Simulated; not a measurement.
An input meant for AuCIO⁺, that is Au(CO)I with one electron fewer (charge 1, doublet; atoms displaced at random, 0.15 Å in each coordinate; with a point charge).

```yaml
crystal:
  periodic: [false, false, false]
  atoms:
    - {symbol: Au, position_ang: [-0.184989, -0.281357, -0.378550]}
    - {symbol: C, position_ang: [0.006805, 0.062071, 1.652536]}
    - {symbol: O, position_ang: [-0.084912, -0.120407, 2.482003]}
    - {symbol: I, position_ang: [-0.111443, -0.007997, -3.097318]}
basis:
  gaussian: {orbitals: def2-SVPD, point_charges: [{charge: 1.00, position_ang: [3.048, -0.609, 0.452]}]}
total_charge: 1
magnetization: {spin_polarized: true, initial_magnetization: 1}
hamiltonian: {xc: {name: B3LYP}, dispersion: d3bj}
scf: {omitted_lower_state_checks: [starts]}
relax: {f_tol: 0.0001, max_steps: 3}
output: {forces: true}
```

```sh
$ dft run in.yaml --threads 2 --pin off --events-out ev --progress --plain --max-ram 4352MiB
```

Output, abridged:

```
Functional definition: B3LYP
1326 factors; integrals over basis functions are off by at most 3.8e-4 eV
mean field evaluation 1: about -14845.8701 eV, gradient 5.4e1 eV
mean field evaluation 2: about -14805.5491 eV, gradient 1.0e2 eV
mean field evaluation 4: about -14859.1855 eV, gradient 8.2e0 eV
mean field evaluation 8: about -14859.5367 eV, gradient 6.8e-1 eV
mean field evaluation 16: about -14859.5391 eV, gradient 4.1e-3 eV
mean field evaluation 32: about -14859.5391 eV, gradient 3.9e-5 eV
mean field -14859.53911024 eV, -546.0779901438 hartree, gradient 1.6e-7 eV, S^2 0.752340; 0 other end points of the search recorded, 0 dependent functions left out
reference -14859.53938034 eV, -546.0780000701 hartree; 29, 28 occupied and 84, 85 virtual orbitals, 1326 factors
relax step   1: F+E_penalty+E_count = -14859.75120087 eV  Δ(F+E_penalty+E_count) = +0.000e0 eV  max|allowed force component| = 9.582e1 eV/Å  Δτ_max = 0.0000 Å  (99 SCF iters, accepted)
1326 factors; integrals over basis functions are off by at most 8.8e-4 eV
mean field -14868.54368168 eV, -546.4089020410 hartree, gradient 6.1e-6 eV, S^2 0.752375; 0 other end points of the search recorded, 0 dependent functions left out
reference -14868.54395034 eV, -546.4089119140 hartree; 29, 28 occupied and 84, 85 virtual orbitals, 1326 factors
relax step   2: F+E_penalty+E_count = -14868.75559971 eV  Δ(F+E_penalty+E_count) = -9.004e0 eV  max|allowed force component| = 9.765e0 eV/Å  Δτ_max = 0.1948 Å  (68 SCF iters, accepted)
1326 factors; integrals over basis functions are off by at most 7.2e-4 eV
mean field evaluation 64: about -14869.1629 eV, gradient 3.2e-5 eV
mean field -14869.16287076 eV, -546.4316568198 hartree, gradient 6.4e-6 eV, S^2 0.752199; 0 other end points of the search recorded, 0 dependent functions left out
reference -14869.16313886 eV, -546.4316666723 hartree; 29, 28 occupied and 84, 85 virtual orbitals, 1326 factors
relax step   3: F+E_penalty+E_count = -14869.37294666 eV  Δ(F+E_penalty+E_count) = -6.173e-1 eV  max|allowed force component| = 5.583e0 eV/Å  Δτ_max = 0.1937 Å  (66 SCF iters, accepted)
Error: geometry relaxation did not converge after 3 steps: max|allowed force component| = 5.58e0 eV/Å (threshold 1.0e-4). Raise `relax.max_steps` over both its present limit and 3, loosen `relax.f_tol`, or start from a geometry closer to equilibrium. Where this run's directory can be resumed (`checkpoint.write`), a resume goes on for up to `relax.max_steps` more
```

In this input the relaxation is allowed too few steps for its threshold. The SCF steps converged, but the relaxation ran out of steps.

Time and hardware: the run behind this (4 atoms in its input) lasted 32 s of wall time on 2 threads of Intel Xeon Platinum 8375C. The host was shared, and the program was a development build.
